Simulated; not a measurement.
Relaxation path of C2H10Ge2 (intended: SMILES [GeH3][CH2][CH2][GeH3]) (H8 moved onto C3). Level of theory: PBE0/def2-TZVP, restricted as run.

```xyz
14

Ge     2.3546    -0.1316    -0.6770
C      0.4952     0.4509    -0.7087
C     -0.2740    -0.1765     0.4473
Ge    -2.1334     0.4060     0.4156
H      3.1171     0.5178    -1.8597
H      2.4118    -1.6750    -0.8063
H      3.0058     0.3009     0.6614
H     -1.0800    -0.3627     1.2023
H      0.0435     0.1458    -1.6763
H     -0.2469    -1.2838     0.3658
H      0.1777     0.1286     1.4150
H     -2.1907     1.9494     0.5450
H     -2.8959    -0.2434     1.5984
H     -2.7846    -0.0265    -0.9227
```
Charge 0, spin multiplicity 1.

Energy above the end point at the optimiser's evaluations (trial steps that it rejected included):

```
evaluation | kcal/mol
        1 | ############################## 151.92
        2 | ######################### 128.59
        4 | #################### 103.78
        5 | ################# 84.20
        6 | ########### 57.10
        7 | ####### 35.33
        9 | ### 14.29
       10 | ## 9.10
       11 | # 5.58
       12 | # 3.24
       14 |  1.07
       15 |  0.41
       16 |  0.29
       17 |  0.16
       19 |  0.05
       20 |  0.02
       21 |  0.01
       22 |  0.00
       24 |  0.00
       25 |  0.00
```

Distances along the way (Å):

```tsv
evaluation	C2–H8	C3–Ge4	C2–Ge4	C3–H8
1	2.61	1.95	2.86	1.12
5	2.32	2.39	2.19	1.21
10	2.17	2.87	1.97	1.08
15	2.19	2.92	1.97	1.09
20	2.18	2.90	1.96	1.09
25	2.18	2.90	1.96	1.09
```

Outcome: it rearranges, SMILES C[CH]([GeH3])[GeH3]; minimum (Cs). The multiplicity was held at 1; other spin states were not compared, and one may lie lower. Another start of this set ends 13.3 kcal/mol lower at this level (C[CH2][GeH2][GeH3]; Cs).
